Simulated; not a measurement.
Values are calculated unless marked as measured or tabulated.
All-electron atom: F2+ in 1s1.75 2s2 2p3 3d0.25 (fractional occupations, a model configuration). Code: a radial shooting solver on a logarithmic mesh with Libxc functionals. Model: non-relativistic Kohn-Sham, OLYP, spin-polarised, spherical densities, point nucleus; open shells are filled with parallel spins first.

Normalised radial functions P(r) = r R(r), r in bohr:

```
   r/bohr * 1s up, o 2p up, + 3s up (the largest magnitude, 2.15, reaches the edge; | marks zero, & curves that meet)
  0.01033                             o+    *
  0.01164                             o+     *
  0.01313                             o+      *
  0.01492                             o+       *
  0.01682                             o+       *
  0.01897                             o+        *
  0.02156                             o+          *
  0.02431                             o+           *
  0.02763                             o+            *
  0.03115                             o+             *
  0.03512                             o +              *
  0.03991                             o +               *
    0.045                             |o+                 *
  0.05074                             |o+                  *
  0.05767                             |o+                    *
  0.06502                             |o+                     *
  0.07331                             |o+                      *
  0.08332                             | &                       *
  0.09395                             | &                        *
   0.1059                             | &                        *
   0.1204                             | +o                       *
   0.1357                             | + o                      *
    0.153                             | + o                     *
   0.1739                             |+   o                  *
   0.1961                             |+    o                *
   0.2211                             +      o             *
   0.2513                             +       o         *
   0.2834                            +|        o      *
   0.3221                           + |         o  *
   0.3631                           + |         *o
   0.4094                          +  |       *   o
   0.4653                         +   |     *     o
   0.5247                         +   |   *        o
   0.5915                         +   |  *         o
   0.6723                         +   |*           o
    0.758                         +   |*           o
   0.8547                          +  *           o
   0.9714                           + *          o
    1.095                             &         o
    1.235                             * +     o
    1.404                             *  +   o
    1.582                             *    &
    1.784                             *   o +
    2.028                             *  o    +
    2.286                             * o     +
    2.578                             *o      +
     2.93                             *o      +
    3.304                             &      +
    3.755                             &     +
    4.233                             &   +
    4.773                             &  +
    5.425                             & +
    6.116                             &+
    6.896                             &+
    7.838                             &
    8.837                             &
    9.964                             &
    11.32                             &
    12.77                             &
```

1s up: eigenvalue -736.48 eV, 0 radial nodes, <r> = 0.175 bohr, 90 % of the charge inside 0.313 bohr. 2p up: eigenvalue -57.287 eV, 0 radial nodes, <r> = 0.839 bohr, 90 % of the charge inside 1.39 bohr. 3s up (empty): eigenvalue -17.551 eV, 2 radial nodes at r = 0.234, 1.10 bohr, <r> = 2.82 bohr, 90 % of the charge inside 4.16 bohr.

The run behind this needed 0.09 s of wall time on one thread (processor not recorded).
